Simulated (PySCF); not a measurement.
C4H5, charge -1, singlet, geometry from GFN2-xTB; HF/6-31G, TDA run with PySCF.

A correct input:

PySCF was given this input:
```python
from pyscf import gto, scf, tdscf

mol = gto.Mole()
mol.atom = '''
    C    -0.02533349   -0.75783853    0.94342053
    C    -0.00802865    0.60486190    0.84022569
    C     0.00230685   -0.80474510   -0.64553953
    C     0.01991368    0.73726238   -0.65092230
    H    -0.01158461    1.42895093    1.56860418
    H    -0.88380700   -1.24413323   -1.13304446
    H     0.89493994   -1.26433309   -1.10150643
    H     0.92355016    1.19102984   -1.11280146
    H    -0.85624889    1.21124164   -1.14435815
'''
mol.basis = '6-31g'
mol.charge = -1
mol.verbose = 3
mol.build()

mf = scf.RHF(mol)
mf.kernel()
td = mf.TDA()
td.nstates = 5
td.kernel()
td.analyze()
```

It converges to -154.14043 Eh.

Edit:
```diff
 '''
-mol.basis = '6-31g'
+mol.basis = 'sto-3g'
 mol.charge = -1
```

Q: What happens when this is run?

A: A minimal basis was used for excited states. The run ends without an error and gives excitation energies of 5.39, 10.29, 10.43, 12.19, 13.25 eV, where the 6-31G input gives 4.70, 7.83, 8.04, 8.52, 8.55 eV. These are not converged in the basis either: 6-31G lacks the diffuse functions an anion needs, and all five states lie above the Koopmans detachment threshold (HOMO at -0.056 Eh).

Edit:
```diff
 mf = scf.RHF(mol)
+mf.max_cycle = 2
 mf.kernel()
```

Q: Predict the outcome of the edited job.

A: The response ran on an unconverged SCF. The run doesn't converge: `WARN: Ground state SCF is not converged`.

Edit:
```diff
 mf.kernel()
-td = mf.TDA()
+td = mf.TDDFT_TDA()
 td.nstates = 5
```

Q: What does the program do after this edit?

A: The class name is misspelt. The run stops with an error: `AttributeError: 'RHF' object has no attribute 'TDDFT_TDA'`.
